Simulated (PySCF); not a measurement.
A PySCF script (with the pyscf-properties extension) for the NMR shieldings of `C=C=C[CH2][GeH2][NH2]`, C₄H₉GeN, on a GFN2-xTB geometry:

```python
import basis_set_exchange as bse
import numpy as np
from pyscf import gto, dft
from pyscf.prop import nmr

atoms = """
C     2.844512    0.304816   -0.656825
C     1.819694   -0.341376   -0.199492
C     0.788079   -1.003394    0.228322
C    -0.517244   -1.092041   -0.493758
Ge   -1.929310   -0.029444    0.457633
N    -1.572880    1.740202    0.634034
H     3.005041    1.349786   -0.439677
H     3.595153   -0.175171   -1.265884
H     0.834595   -1.509367    1.186123
H    -0.413450   -0.717540   -1.513139
H    -0.837664   -2.132482   -0.547958
H    -2.112241   -0.517908    1.867981
H    -3.245687   -0.100761   -0.268498
H    -1.484389    2.262884   -0.226671
H    -0.778623    1.969783    1.215899
"""
names = dict.fromkeys(["C", "Ge", "N", "H"], "pcSseg-1")
basis = {el: gto.basis.parse(bse.get_basis(n, elements=[el], fmt="nwchem")) for el, n in names.items()}
mol = gto.M(atom=atoms, basis=basis, charge=0, verbose=0)
mf = dft.RKS(mol, xc="PBE0")
mf.grids.level = 2
mf.grids.alignment = dft.numint.BLKSIZE   # the property module wants whole blocks of grid points
mf.conv_tol = 1e-9
mf.kernel()

calc = nmr.RKS(mf)   # GIAO
C = mf.mo_coeff
Co = C[:, mf.mo_occ > 0]
resp = mf.gen_response(singlet=True, hermi=2)
def vind(x):   # induced exchange potential for any number of trial vectors
    d = np.einsum("pi,xij,qj->xpq", C, 2 * x.reshape(-1, C.shape[1], Co.shape[1]), Co, optimize=True)
    return np.einsum("xpq,pi,qj->xij", resp(d - d.transpose(0, 2, 1)), C, Co, optimize=True).ravel()
mo1, _ = nmr.rhf.solve_mo1(calc, with_cphf=vind)
sigma = calc.kernel(mo1)
for i, s in enumerate(sigma):   # ppm
    w = np.linalg.eigvalsh((s + s.T) / 2)
    print("%2d %-2s iso %8.1f  s11 %8.1f  s22 %8.1f  s33 %8.1f" % (i, mol.atom_pure_symbol(i), w.mean(), *w))
```

Task: What are the results?

Result: 
```
 0 C  iso    108.6  s11     23.6  s22    132.1  s33    170.3
 1 C  iso    -34.4  s11    -69.7  s22    -39.9  s33      6.3
 2 C  iso     93.9  s11      9.1  s22    111.3  s33    161.4
 3 C  iso    162.7  s11    153.2  s22    164.7  s33    170.0
 4 Ge iso   1401.3  s11   1242.0  s22   1425.5  s33   1536.4
 5 N  iso    270.1  s11    240.8  s22    264.8  s33    304.8
 6 H  iso     26.9  s11     24.4  s22     25.7  s33     30.5
 7 H  iso     26.7  s11     24.5  s22     25.3  s33     30.5
 8 H  iso     26.4  s11     23.4  s22     26.0  s33     29.7
 9 H  iso     30.0  s11     26.0  s22     28.9  s33     35.2
10 H  iso     30.1  s11     25.1  s22     28.2  s33     36.9
11 H  iso     27.4  s11     20.7  s22     22.7  s33     38.7
12 H  iso     27.1  s11     20.2  s22     22.2  s33     38.8
13 H  iso     32.2  s11     24.5  s22     27.2  s33     44.9
14 H  iso     31.5  s11     23.6  s22     27.3  s33     43.5
```

These numbers come from an equivalent density-fitted implementation of the same equations, which agrees with the script to about 0.01 ppm for H and up to a few tenths of a ppm for heavy atoms, so last digits may differ.

Relativistic effects, spin–orbit coupling among them, are left out; they matter for Ge and for the light atoms bonded to it.

Size and cost of the density-fitted run: 171 basis functions, 28 s wall time on 1 thread of an Arm Neoverse V1, shared host; peak memory 0.72 GiB.
